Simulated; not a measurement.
Results of a calculation; reference values are marked as such.
No XXXVIII, 65 electrons, occupied as [Kr] 4d10 4f14 5s2 5p3.

Code: a radial shooting solver on a logarithmic mesh with Libxc functionals. Model: non-relativistic Kohn-Sham, PBE, spin-polarised, spherical densities, point nucleus; open shells are filled with parallel spins first (spin-orbit coupling, left out, can overturn this in heavy ions); relativity is left out, which matters for an element this heavy.

Energy parts (hartree):
total: -32135.6792
kinetic: 32131.5790
electron-nucleus: -73199.7674
Hartree: 9398.1715
exchange-correlation: -465.6623

Orbitals (lengths in bohr, moments of r in powers of bohr; <r^-3> diverges for s and p1/2):
orbital,occ.,eigenvalue (hartree),<r^-3>
1s up,1,-4619.434,-
1s down,1,-4619.390,-
2s up,1,-855.0261,-
2s down,1,-855.0045,-
2p up,3,-831.5731,38860
2p down,3,-831.5361,38860
3s up,1,-255.0073,-
3s down,1,-254.9818,-
3p up,3,-243.3058,9038
3p down,3,-243.2737,9037
3d up,5,-221.4932,1665
3d down,5,-221.4620,1665
4s up,1,-98.21644,-
4s down,1,-98.16082,-
4p up,3,-92.59315,2528
4p down,3,-92.53366,2530
4d up,5,-82.08911,437.0
4d down,5,-82.02875,437.5
4f up,7,-67.47596,121.0
4f down,7,-67.41992,121.2
5s up,1,-50.31507,-
5s down,1,-49.98360,-
5p up,3,-47.74025,877.7
5p down,0,-47.41032,879.7
5d up,0,-43.04801,147.1
5d down,0,-42.72587,147.3
6s up,0,-30.80841,-
6s down,0,-30.64723,-

The highest occupied level is 5p up at -1299.1 eV. The electron density at the nucleus is 7.691e+05 e/bohr^3. The spin density at the nucleus is -6.075 e/bohr^3 (1s -3.794, 2s 0.472, 3s 0.883, 4s -1.246, 5s -2.390). For comparison, the ionisation energy in NIST's Atomic Spectra Database is 1350 eV (theoretical). In exact Kohn-Sham theory the highest level is minus the ionisation energy, but local and semilocal functionals leave it too shallow, through self-interaction and a potential that decays too fast; potentials with the right tail come closer. The density falls to 0.001 e/bohr^3 at r = 1.30 bohr. Virial ratio -V/T = 2.00013. Summed over all electrons, <r^2> = 5.504 bohr^2, which gives a Langevin (diamagnetic) susceptibility term of -4.36 x 10^-6 cm^3/mol. Spin moment in Bohr magnetons: 3.

The calculation behind this took 0.19 s on one thread (processor not recorded).
